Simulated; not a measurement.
`CB/N=C(/F)[SiH3]` + PH₃ → `CBP` + `N=C(F)[SiH3]` at 298.15 K and 1 bar (ligand exchange at a B–N bond).

Gas-phase electronic energies from the program, PBE0-D4/def2-TZVP geometries. CBS: MP2 limit from def2 TZ/QZ plus the TZ coupled-cluster correction, frozen cores. This one scheme is used for every species. One conformer a species, not always the lowest.

```json
{"species": "`CB/N=C(/F)[SiH3]`", "CCSD(T)/CBS energy (Eh)": "-548.69181", "H − E (kJ/mol)": "255.8", "S (J/(mol·K))": "386.6"}
{"species": "PH₃", "CCSD(T)/CBS energy (Eh)": "-342.72256", "H − E (kJ/mol)": "73.1", "S (J/(mol·K))": "210.2"}
{"species": "`CBP`", "CCSD(T)/CBS energy (Eh)": "-407.38441", "H − E (kJ/mol)": "190.6", "S (J/(mol·K))": "297.5"}
{"species": "`N=C(F)[SiH3]`", "CCSD(T)/CBS energy (Eh)": "-483.99849", "H − E (kJ/mol)": "143.3", "S (J/(mol·K))": "305.4"}
```

H − E and S are ideal-gas, rigid-rotor, harmonic terms from PBE0-D4/def2-TZVP, for one conformer and one mirror image of each species. 1 Eh = 2625.50 kJ/mol, R = 8.31446 J/(mol·K).

Q: By hand: ΔE, ΔH, ΔS and ΔG.

A: ΔE = (-407.38441) + (-483.99849) − (-548.69181) − (-342.72256) = 0.03147 Eh = 82.6 kJ/mol. Δ(H − E) = 190.6 + 143.3 − 255.8 − 73.1 = 5.0, so ΔH = 87.6 kJ/mol. ΔS = 297.5 + 305.4 − 386.6 − 210.2 = 6.1 J/(mol·K). ΔG = 87.6 − 298.15 × (6.1)/1000 = 85.8 kJ/mol.

Q: By hand: the equilibrium constant, and the temperature at which ΔG would vanish if ΔH and ΔS stayed fixed.

A: log₁₀ K = −ΔG/(RT ln 10) = -15.0. ΔG = 0 at ΔH/ΔS = 14361 K, far beyond where these terms or the molecules hold.

The number of gas molecules stays the same, so ΔS is small and ΔH decides. A doubt of 5 kJ/mol in ΔE shifts log₁₀ K by 0.9 here. Other conformers and mirror images would add mixing entropy, several J/(mol·K) or more a flexible species. Modes under 60 cm⁻¹, often nearly free rotors, make the harmonic entropy too high. These are equilibria of isolated gas molecules and say nothing of rates. Largest T1 diagnostic: 0.015 (customary marks: 0.02 for closed shells, 0.045 for open ones).

Wall times of runs on species here (4 to 13 atoms): PBE0-D4/def2-TZVP relaxation (4 runs), 2.5 to 80 s each; PBE0-D4/def2-TZVP vibrational analysis (4 runs), 8.5 s to 3.5 min each. They ran on 2 to 4 threads of Arm Neoverse V2 or Intel Xeon Platinum 8375C (where recorded). Some hosts were shared, and the program was a development build.
